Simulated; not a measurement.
Calculated with an electronic-structure code (gas phase, PBE0-D4/def2-TZVP geometries, no zero-point term in ΔE). CCSD(T)/CBS is the MP2 limit (def2-TZVPP, def2-QZVPP) plus CCSD(T) − MP2 in def2-TZVPP, frozen cores. Functionals use def2-TZVPP. B3LYP here is the variant with VWN-RPA as its local correlation; programs differ in this. For Br outer-core shells are correlated without core-valence functions, which leaves a few kJ/mol of doubt a bond. Scalar relativity is left out up to krypton.

`F[C@H]1C[Si@@H]1Br` → `F/C(Br)=C\[SiH3]`  (isomerisation)

Problem. Is it downhill or uphill in electronic energy at CCSD(T)/CBS, and by how much? (An estimate is asked.)

Solution. The calculation gave: Uphill: ΔE = +79.6 kJ/mol.

Problem. What do these levels give: r2SCAN-D4, B3LYP-D4, ωB97X-V, ωB97M-V, PBE, PBE0, B3LYP, HF/def2-TZVPP, SCS-MP2/def2-TZVPP, CCSD/def2-TZVPP, CCSD(T)/def2-TZVPP, HF/CBS(def2)? (Estimate.)

Solution. Computed: r2SCAN-D4 81.6, B3LYP-D4 67.2, ωB97X-V 83.2, ωB97M-V 82.5, PBE 80.5, PBE0 90.0, B3LYP 67.8, HF/def2-TZVPP 65.5, SCS-MP2/def2-TZVPP 68.3, CCSD/def2-TZVPP 72.8, CCSD(T)/def2-TZVPP 70.1, HF/CBS(def2) 65.9 kJ/mol.

Largest T1 diagnostic among the species: 0.011.

In def2-TZVPP, CCSD(T) changes the Hartree–Fock value by +4.6 kJ/mol (the triples alone add −2.7 kJ/mol) and MP2 changes it by +12.1 kJ/mol. From PBE to PBE0 (25 % exact exchange), in def2-TZVPP and without D4, ΔE moves by +9.6 kJ/mol.

Wall-clock times of runs on species here (9 atoms): PBE0-D4/def2-TZVPP single point (2 runs), 2.1 to 2.3 s each; wB97X-V/def2-TZVPP single point (2 runs), 4.5 to 5.5 s each; MP2/def2-QZVPP single point (2 runs), 17 s each; PBE0-D4/def2-TZVP vibrational analysis, 2.6 min. They ran on 4 threads of Intel Xeon 6975P-C or Intel Xeon Platinum 8488C (where recorded). Some hosts were shared, so the times are rough. The program was a development build.
